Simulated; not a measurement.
Values are calculated unless marked as measured or tabulated.
Xe4+, 50 electrons, occupied as [Kr] 4d10 5s2 5p2. Level of theory: Dirac Kohn-Sham, BLYP, spin-unpolarised, spherical densities, point nucleus; open shells fill j = l - 1/2 first (a radial shooting solver on a logarithmic mesh with Libxc functionals).

Normalised radial functions P(r) = r R(r) (large component), r in bohr:

```
   r/bohr * 4s1/2, o 5d3/2 (the largest magnitude, 1.38, reaches the edge; | marks zero, & curves that meet)
 0.002206                             o  *
 0.002942                             o  *
 0.003924                             o   *
 0.005234                             o    *
 0.006981                             o     *
  0.00931                             o     *
  0.01242                             o     *
  0.01656                             o     *
  0.02209                             o   *
  0.02946                             o *
   0.0393                          *  o
  0.05241                      *      |o
   0.0699                   *         | o
  0.09398                    *        |  o
   0.1254                           * |   o
   0.1672                             |   o    *
    0.223                             |   o           *
   0.2974                             |o         *
   0.3967                       *  o  |
   0.5291      *                o     |
   0.7057  *                   o      |
   0.9412          *               o  |
    1.255                     *       |   o
    1.674                           * |          o
    2.233                             *             o
    2.978                             *           o
    3.972                             *     o
    5.298                             * o
    7.067                             &
```

4s1/2: eigenvalue -243.37 eV, 3 radial nodes at r = 0.0331, 0.132, 0.362 bohr, <r> = 0.716 bohr, 90 % of the charge inside 1.03 bohr. 5d3/2 (empty): eigenvalue -29.534 eV, 2 radial nodes at r = 0.331, 1.07 bohr, <r> = 2.55 bohr, 90 % of the charge inside 3.71 bohr.

Cost: the run behind this needed 0.17 s on one thread (processor not recorded).
